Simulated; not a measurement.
A set of 12 reactions (β-hydride elimination), with CCSD(T)/CBS values in kJ/mol:

```tsv
reaction	ΔE
`C=C[SiH](N)OC` → `C=C[SiH2]N` + `C=O`	222.5
`C[N](C)[Ga]([Br])[Br]` → `[Br][GaH][Br]` + `C=NC`	163.3
`CN[SiH](N)F` → `N[SiH2]F` + `C=N`	197.5
`C[O][Ga]([Cl])[Cl]` → `[Cl][GaH][Cl]` + `C=O`	155.2
`C[NH][Ga]([F])[F]` → `[F][GaH][F]` + `C=N`	158.7
`CC[O][AlH][I]` → `[AlH2][I]` + `CC=O`	229.1
`CC[O][Ga]([F])[Cl]` → `[F][GaH][Cl]` + `CC=O`	130.9
`CO[SiH](C#N)OC` → `CO[SiH2]C#N` + `C=O`	215.2
`CC(C)O[SiH](F)F` → `F[SiH2]F` + `CC(C)=O`	193.9
`C[CH](C)[AlH][Cl]` → `[AlH2][Cl]` + `C=CC`	118.5
`CC(C)[O][Mg][O]C(C)C` → `CC(C)[O][MgH]` + `CC(C)=O`	192.7
`C[O][In]([OH])[OH]` → `[OH][InH][OH]` + `C=O`	117.5
```

Program: an electronic-structure code. Geometries: PBE0-D4/def2-TZVP. ΔE: electronic, gas phase. CCSD(T)/CBS is the MP2 limit (def2-TZVPP, def2-QZVPP) plus CCSD(T) − MP2 in def2-TZVPP, frozen cores. This one scheme is used for every species. Functionals use def2-TZVPP. B3LYP here is the variant with VWN-RPA as its local correlation; programs differ in this. Elements past krypton have def2 core potentials. For Br, Ga, I, In, Mg outer-core shells are correlated without core-valence functions, which leaves a few kJ/mol of doubt a bond. Scalar relativity is left out up to krypton. Each species was taken in one conformer, which may not be the lowest.

Give the mean, mean absolute and largest difference (level minus CCSD(T)/CBS, kJ/mol) for: PBE-D4, r2SCAN-D4, PBE0-D4, B3LYP-D4, r2SCAN, B3LYP, MP2/def2-TZVPP, SCS-MP2/def2-TZVPP, CCSD/def2-TZVPP, HF/def2-QZVPP, MP2/def2-QZVPP, SCS-MP2/def2-QZVPP, HF/CBS(def2), MP2/CBS(def2). (Best estimate.)

The calculation gave: 
| level | mean | mean absolute | largest |
| --- | --- | --- | --- |
| PBE-D4 | -10.1 | 11.3 | -29.9 |
| r2SCAN-D4 | 0.1 | 5.0 | -14.5 |
| PBE0-D4 | 2.6 | 6.2 | -15.7 |
| B3LYP-D4 | -12.2 | 12.2 | -26.5 |
| r2SCAN | -2.7 | 5.3 | -16.9 |
| B3LYP | -26.9 | 26.9 | -38.5 |
| MP2/def2-TZVPP | 5.8 | 5.8 | 13.1 |
| SCS-MP2/def2-TZVPP | -6.7 | 6.7 | -10.8 |
| CCSD/def2-TZVPP | -6.1 | 6.1 | -12.9 |
| HF/def2-QZVPP | -30.3 | 30.3 | -45.8 |
| MP2/def2-QZVPP | 9.2 | 9.2 | 15.2 |
| SCS-MP2/def2-QZVPP | -3.5 | 3.5 | -6.2 |
| HF/CBS(def2) | -30.3 | 30.3 | -45.9 |
| MP2/CBS(def2) | 11.6 | 11.6 | 17.0 |

The largest T1 diagnostic in the set is 0.017, for `[OH][InH][OH]` (customary mark 0.02).

CCSD(T)/CBS is a level of theory with its own doubt, and the functionals carry their triple-zeta basis error, so these figures describe this set and don't rank the functionals.

Wall times of runs on species here (4 to 23 atoms): PBE-D4/def2-TZVPP single point (30 runs), 0.4 to 19 s each on 2 to 4 threads, plus one NVIDIA H100 GPU for 6 of the runs; r2SCAN-D4/def2-TZVPP single point (30 runs), 0.75 to 19 s each on 2 to 4 threads, plus one NVIDIA H100 GPU for 6 of the runs; MP2/def2-QZVPP single point (22 runs), 4.1 to 51 s each on 2 to 4 threads, plus one NVIDIA H100 GPU for 7 of the runs; PBE0-D4/def2-TZVP vibrational analysis (24 runs), 2.9 s to 5.3 min each on 2 to 4 threads, plus one NVIDIA H100 GPU for 2 of the runs. They ran on various AMD EPYC, Arm Neoverse and Intel Xeon processors (where recorded). Some hosts and some GPUs were shared, so the times are rough. The program was a development build.
